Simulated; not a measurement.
Values are calculated unless marked as measured or tabulated.
Species: the californium ion Cf+. Configuration: [Rn] 5f11 (not the ground configuration).

Code: a radial shooting solver on a logarithmic mesh with Libxc functionals. Model: Dirac Kohn-Sham, AM05, spin-unpolarised, spherical densities, finite nucleus; open shells fill j = l - 1/2 first; Fermi nuclear charge, rms radius 5.84 fm (estimated from 0.836 A^(1/3) + 0.57 fm).

Energy parts (eV):
| part | energy |
|---|---|
| total | -899611.25 |
| kinetic | 1141466.48 |
| electron-nucleus | -2359485.80 |
| Hartree | 332668.91 |
| exchange-correlation | -14260.84 |

Orbitals (lengths in bohr, moments of r in powers of bohr; r(max) is where P^2 peaks):
| orbital | occ. | eigenvalue (eV) | <r^4> | <r> | r(max) | <1/r> |
|---|---|---|---|---|---|---|
| 1s1/2 | 2 | -135017.1 | 1.395e-07 | 0.01241 | 0.007219 | 137.7 |
| 2s1/2 | 2 | -25844.04 | 0.00001827 | 0.05119 | 0.04400 | 35.34 |
| 2p1/2 | 2 | -25015.50 | 0.00001020 | 0.04102 | 0.03076 | 35.39 |
| 2p3/2 | 4 | -19755.81 | 0.00002158 | 0.05210 | 0.04051 | 24.52 |
| 3s1/2 | 2 | -6652.955 | 0.0006487 | 0.1337 | 0.1247 | 12.76 |
| 3p1/2 | 2 | -6265.923 | 0.0005416 | 0.1250 | 0.1148 | 12.69 |
| 3p3/2 | 4 | -5034.155 | 0.0009333 | 0.1448 | 0.1340 | 9.804 |
| 3d3/2 | 4 | -4419.820 | 0.0005804 | 0.1244 | 0.1025 | 9.712 |
| 3d5/2 | 6 | -4179.282 | 0.0006752 | 0.1301 | 0.1075 | 9.170 |
| 4s1/2 | 2 | -1754.555 | 0.01276 | 0.2889 | 0.2765 | 5.480 |
| 4p1/2 | 2 | -1575.099 | 0.01274 | 0.2859 | 0.2716 | 5.377 |
| 4p3/2 | 4 | -1243.601 | 0.02070 | 0.3242 | 0.3083 | 4.384 |
| 4d3/2 | 4 | -958.2432 | 0.02090 | 0.3184 | 0.2950 | 4.212 |
| 4d5/2 | 6 | -898.7146 | 0.02378 | 0.3294 | 0.3052 | 4.021 |
| 4f5/2 | 6 | -522.3759 | 0.02276 | 0.3132 | 0.2554 | 3.778 |
| 4f7/2 | 8 | -506.0577 | 0.02420 | 0.3185 | 0.2598 | 3.706 |
| 5s1/2 | 2 | -399.8690 | 0.2123 | 0.5901 | 0.5647 | 2.481 |
| 5p1/2 | 2 | -326.4658 | 0.2469 | 0.6088 | 0.5768 | 2.371 |
| 5p3/2 | 4 | -241.8887 | 0.4083 | 0.6901 | 0.6506 | 1.990 |
| 5d3/2 | 4 | -134.1588 | 0.6478 | 0.7592 | 0.6918 | 1.769 |
| 5d5/2 | 6 | -121.6259 | 0.7532 | 0.7876 | 0.7153 | 1.692 |
| 6s1/2 | 2 | -57.9549 | 5.515 | 1.318 | 1.194 | 1.020 |
| 6p1/2 | 2 | -36.7091 | 9.369 | 1.481 | 1.300 | 0.8966 |
| 6p3/2 | 4 | -24.3291 | 20.09 | 1.777 | 1.527 | 0.7254 |
| 5f5/2 | 6 | -6.6636 | 11.73 | 1.241 | 0.8698 | 1.115 |
| 5f7/2 | 5 | -5.1517 | 18.22 | 1.319 | 0.8895 | 1.066 |

The highest occupied level is 5f7/2 at -5.152 eV. Summed over all electrons, <r^2> = 61.50 bohr^2, which gives a Langevin (diamagnetic) susceptibility term of -48.7 x 10^-6 cm^3/mol. The density falls to 0.001 e/bohr^3 at r = 3.90 bohr.

Timing: the calculation behind this took 0.23 s of wall time on one thread (processor not recorded).
